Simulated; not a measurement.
Sm4+, 58 electrons, occupied as [Xe] 4f4. Calculated with a radial shooting solver on a logarithmic mesh with Libxc functionals: scalar-relativistic Kohn-Sham, PBEsol, spin-polarised, spherical densities, finite nucleus; open shells are filled with parallel spins first (spin-orbit coupling, left out, can overturn this in heavy ions); Fermi nuclear charge, rms radius 5.0819 fm.

Unscreened Slater integrals over Kohn-Sham orbitals (hartree). They are taken over the spin-up orbitals.

| integral | value |
|---|---|
| F0(4f,4f) | 1.0965 |
| F2(4f,4f) | 0.52582 |
| F4(4f,4f) | 0.33078 |
| F6(4f,4f) | 0.23821 |
| F0(4f,5p) | 0.70961 |
| F2(4f,5p) | 0.25181 |
| G2(4f,5p) | 0.12593 |
| G4(4f,5p) | 0.099488 |
| F0(4f,5s) | 0.78134 |
| G3(4f,5s) | 0.14587 |
| F0(4f,4d) | 1.2076 |
| F2(4f,4d) | 0.58306 |
| F4(4f,4d) | 0.37310 |
| G1(4f,4d) | 0.68723 |
| G3(4f,4d) | 0.43245 |
| G5(4f,4d) | 0.30602 |
| F0(5p,5p) | 0.59415 |
| F2(5p,5p) | 0.32264 |
| F0(5p,5s) | 0.62858 |
| G1(5p,5s) | 0.42469 |
| F0(5p,4d) | 0.73809 |
| F2(5p,4d) | 0.21627 |
| G1(5p,4d) | 0.061084 |
| G3(5p,4d) | 0.059983 |
| F0(5s,5s) | 0.67208 |
| F0(5s,4d) | 0.81919 |
| G2(5s,4d) | 0.089388 |
| F0(4d,4d) | 1.3577 |
| F2(4d,4d) | 0.69114 |
| F4(4d,4d) | 0.46278 |

Derived for the open shells (J is the average intra-shell exchange parameter used in DFT+U). 4f: F4/F2 = 0.629, F6/F2 = 0.453, J = (286 F2 + 195 F4 + 250 F6)/6435 = 0.04265 hartree.

Timing: the run behind this took 0.22 s (wall time) on one thread of Arm Neoverse V2. The host was shared with other jobs.
